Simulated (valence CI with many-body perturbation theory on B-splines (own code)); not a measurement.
# Which ion has this spectrum?

A relativistic CI+MBPT calculation for an atom or ion with 51 electrons gives these levels (cm⁻¹):

| J | Parity | E | g |
| --- | --- | --- | --- |
| 5/2 | odd | 0 | 0.76 |
| 7/2 | odd | 179343 | 0.98 |
| 5/2 | odd | 192072 | 0.91 |
| 3/2 | odd | 199899 | 0.83 |
| 1/2 | odd | 217385 | -0.05 |
| 15/2 | odd | 224686 | 0.99 |
| 9/2 | odd | 232168 | 1.00 |
| 11/2 | odd | 245139 | 1.00 |
| 13/2 | odd | 251004 | 0.99 |
| 7/2 | odd | 265415 | 1.06 |
| 9/2 | odd | 289263 | 1.07 |
| 5/2 | odd | 307146 | 1.23 |
| 11/2 | odd | 318366 | 1.09 |
| 3/2 | odd | 328470 | 1.48 |

The energies are calculated, and their last digits are not significant.

(1) Which is it?
A. Rf53+
B. No51+
C. Sg55+
D. Lr52+

## Answers

(1) D. Lr52+, ground level (4f5/2^5) J=5/2.

Time and hardware: the run behind this took 8.1 min (wall time) on one thread of Arm Neoverse V1. The host was shared with other jobs, which can slow a run.
